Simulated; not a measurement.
`C[N](C)[Sn]([Cl])([N](C)C)[N](C)C` and `C[N](C)[Sn]([OH])([N](C)C)[N](C)C` differ in one atom or group.

PBE0-D4/def2-TZVP geometries, multiplicity 1. Each molecule was computed in one conformer, which needn't be the lowest.

Elements past krypton have def2 core potentials.

```json
{"property": "HOMO–LUMO gap (ωB97M-V/def2-TZVPP) / eV", "`C[N](C)[Sn]([Cl])([N](C)C)[N](C)C`": "9.86"}
{"property": "HOMO energy (ωB97M-V/def2-TZVPP) / eV", "`C[N](C)[Sn]([Cl])([N](C)C)[N](C)C`": "-8.50"}
{"property": "size of the dipole moment (PBE/def2-TZVPP) / D", "`C[N](C)[Sn]([Cl])([N](C)C)[N](C)C`": "2.37"}
{"property": "size of the dipole moment (B3LYP/def2-TZVPP) / D", "`C[N](C)[Sn]([Cl])([N](C)C)[N](C)C`": "2.41"}
{"property": "HOMO–LUMO gap (PBE0/def2-TZVPP) / eV", "`C[N](C)[Sn]([Cl])([N](C)C)[N](C)C`": "5.56"}
{"property": "HOMO–LUMO gap (B3LYP/def2-TZVPP) / eV", "`C[N](C)[Sn]([Cl])([N](C)C)[N](C)C`": "5.06"}
```

Task: What does the change do to each property? (An estimate is asked.)

Result: the program gave:
```csv
property,`C[N](C)[Sn]([OH])([N](C)C)[N](C)C`,shift
HOMO–LUMO gap (ωB97M-V/def2-TZVPP) / eV,9.70,-0.16
HOMO energy (ωB97M-V/def2-TZVPP) / eV,-8.28,0.22
size of the dipole moment (PBE/def2-TZVPP) / D,0.95,-1.42
size of the dipole moment (B3LYP/def2-TZVPP) / D,0.98,-1.43
HOMO–LUMO gap (PBE0/def2-TZVPP) / eV,5.62,0.06
HOMO–LUMO gap (B3LYP/def2-TZVPP) / eV,5.11,0.05
```

With PBE0 the HOMO rises by 0.23 eV and the LUMO rises by 0.29 eV, so the gap widens by about 0.06 eV. PBE moves the HOMO by 0.22 eV and ωB97M-V by 0.22 eV. Dipoles are sizes alone; their direction can turn.

B3LYP here is the variant with VWN-RPA as its local correlation; programs differ in this.

Positive LUMOs are unbound, so they and the gaps depend on the basis.

Wall-clock times of runs on species here (29 to 30 atoms): PBE0-D4/def2-TZVPP single point (2 runs), 2.7 to 3.3 s each; B97M-V/def2-TZVPP single point (2 runs), 3.6 to 5 s each; wB97M-V/def2-TZVPP single point (2 runs), 4.6 to 8.5 s each; PBE0-D4/def2-TZVP relaxation (2 runs), 35 to 37 s each. They ran on one NVIDIA H100 GPU, with 11 threads of AMD EPYC 7R13. The hosts were shared, and the program was a development build.
